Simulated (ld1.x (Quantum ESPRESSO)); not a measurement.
# Pseudopotential generation for gold (Au): TM, PBE, fully relativistic.

* Element: Au (Z = 79)
* Generator: ld1.x (Quantum ESPRESSO) 7.5
* Type: norm-conserving Troullier–Martins (Kleinman–Bylander form)
* Functional: PBE
* Relativity: fully relativistic
* Frozen core: [Xe] 4f14
* Valence charge: 11
* Reference configuration: 5d10 6s0 6p1
* Partial waves: 6s (bound, empty): rc 2.40 bohr; 6p (bound): rc 2.45 bohr; 5d (bound): rc 1.65 bohr
* Local potential: the d channel
* Core correction: none

Open shells are filled in proportion to 2j + 1 (rel_dist='average').

All-electron outer shells of the reference configuration (PBE, scalar-relativistic, ld1.x):

```
shell  level (eV)  outermost node (bohr)  outermost maximum (bohr)
   4f      -83.28                      –                      0.37
   5p      -62.00                   0.52                      0.96
   5d       -9.00                   0.56                      1.21
   6s       -7.34                   1.11                      2.27
   6p       -1.82                   1.32                      3.38
```

Results:

* Cutoffs needed: 45 Ry and 55 Ry (the cutoffs (Ry, on a coarse ladder) from which the occupation-weighted sum of valence levels, in a spherical-Bessel basis at the reference potential, stays within 10 and 1 mRy of its value at 400 Ry)
* Ghost test: ghost states, extra bound levels that the all-electron valence spectrum of the same l lacks: s at -70.4 eV, p3/2 at -16.5 eV, p1/2 at -4.7 eV; a true bound ghost makes a file unfit for plane-wave use (spherical-Bessel basis up to 400 Ry, 20 bohr box)
* Largest excitation error: -112 meV (all-electron minus pseudo) for 5d7 6s0 6p0, out of 7 test configurations

Note: ghost states, extra bound levels that the all-electron valence spectrum of the same l lacks: s at -70.4 eV, p3/2 at -16.5 eV, p1/2 at -4.7 eV. A true bound ghost makes a file unfit for plane-wave use. The potential misses its own reference levels by up to 1.0 eV.

Generation and tests took about 2.6 s on one core of a shared server CPU.
